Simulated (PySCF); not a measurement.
H3HfO3 (SMILES [OH][Hf]([OH])[OH]), doublet, geometry from GFN2-xTB (such geometries of metal compounds can be far from the true shape) (the multiplicity is a formal guess) (core potentials on Hf). Base run: SVWN5/def2-SVP run with PySCF.

Here is a job for PySCF.
```python
from pyscf import gto, scf, dft

mol = gto.M(
    atom='''
Hf    0.02003494   -0.04142502    0.04666408
O     1.50219233   -0.12177492   -1.07532677
H     1.50657928    0.40421577   -1.88523804
O    -0.47977780   -0.81968077    1.65944460
H    -1.34165278   -0.58759156    2.02775851
O    -1.11915871    1.14542333   -0.81548044
H    -0.83348867    1.53423643   -1.65143302
''',
    basis='def2-svp',
    ecp={'Hf': 'def2-svp'},
    spin=1,
    verbose=4,
)

mf = dft.UKS(mol)
mf.xc = 'lda,vwn'
mf.kernel()
```

Each row names what was changed in the base input (with any setting that the change needs).

| change | ΔE vs base (eV) | <S^2> | SCF cycles | outcome |
|---|---|---|---|---|
| base | 0.00 | 0.752 | 12 | converged |
| charge = -1; multiplicity = 1 | -0.57 | 0.000 | 13 | converged |
| charge = 2; multiplicity = 2 | 23.16 | 0.753 | 14 | converged |
| charge = 0; multiplicity = 4 | - | - | 27 | not converged |
| charge = 0; multiplicity = 6; reference = restricted open-shell | - | - | 50 | not converged |
| charge = 0; multiplicity = 6 | - | - | 41 | not converged |
| charge = 1; multiplicity = 3 | 10.49 | 2.002 | 15 | converged |
| charge = 2; multiplicity = 2; reference = restricted open-shell | - | - | 23 | not converged |
| reference = restricted open-shell | 0.01 | 0.750 | 12 | converged |
| charge = 1; multiplicity = 1 | 6.75 | 0.000 | 12 | converged |

Open shells are given as the SCF converged; they aren't shown to be the lowest states, and a large step between rows can be another state.

All states are at the same geometry, so the differences are vertical. Another spin state of an ion may lie lower. Anions depend strongly on diffuse functions, and one that lies above the neutral species isn't bound at this level. A row whose <S^2> is well above S(S+1) is a mixture of spin states.
